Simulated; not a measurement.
Relaxation of CH6AlNO (10 atoms, charge 0, multiplicity 1), to a largest force component of 0.015 eV/Å in at most 40 steps.

Level of theory: RKS r2SCAN-D4/6-31G.

```xyz
10
Properties=species:S:1:pos:R:3:forces:R:3
C -1.138 0.980 -0.050 -0.85 1.91 -0.81
Al 0.472 -0.072 -0.120 1.72 -0.06 0.42
N 0.444 -1.842 0.576 4.18 1.14 -2.04
O 2.080 0.636 -0.858 -2.08 -1.02 1.17
H -1.482 1.290 -1.113 0.48 -0.41 1.51
H -1.002 1.962 0.525 -0.10 -1.20 -0.71
H -1.972 0.440 0.418 0.03 0.00 -0.01
H -0.312 -2.315 0.167 -2.03 -1.43 -0.26
H 1.346 -2.336 0.156 -1.96 0.87 1.58
H 1.957 0.378 -1.788 0.63 0.19 -0.85
```

**Question.** Where does it end, and by what steps?

**Answer.** The run converged. Limits of this set-up: no polarisation functions. After 17 steps the energy has fallen by 1.375 eV; H10 moved furthest, 0.73 Å.

| step | energy less start (eV) | largest force component (eV/Å) | accepted |
| --- | --- | --- | --- |
| 0 | 0.0000 | 4.176 | yes |
| 1 | -0.6626 | 1.987 | yes |
| 2 | -1.1351 | 1.025 | yes |
| 3 | -1.2429 | 0.597 | yes |
| 4 | -1.3299 | 0.867 | yes |
| 5 | -1.3601 | 0.213 | yes |
| 6 | -1.3642 | 0.285 | yes |
| 7 | -1.3654 | 0.148 | yes |
| 8 | -1.3661 | 0.015 | yes |
| 9 | -1.3662 | 0.020 | yes |
| 10 | -1.3670 | 0.271 | yes |
| 11 | -1.3618 | 0.765 | no |
| 12 | -1.3686 | 0.042 | yes |
| 13 | -1.3702 | 0.067 | yes |
| 14 | -1.3735 | 0.156 | yes |
| 15 | -1.3741 | 0.071 | yes |
| 16 | -1.3750 | 0.074 | yes |
| 17 | -1.3751 | 0.006 | yes |

```xyz
10
Properties=species:S:1:pos:R:3
C -1.215 0.978 -0.070
Al 0.393 -0.105 -0.351
N 0.482 -1.802 0.227
O 1.727 0.593 -1.162
H -1.630 1.318 -1.028
H -0.984 1.877 0.516
H -1.996 0.419 0.460
H -0.276 -2.267 0.712
H 1.277 -2.418 0.118
H 2.615 0.528 -1.510
```

Run time: 78 s on 1 CPU thread of a shared host.
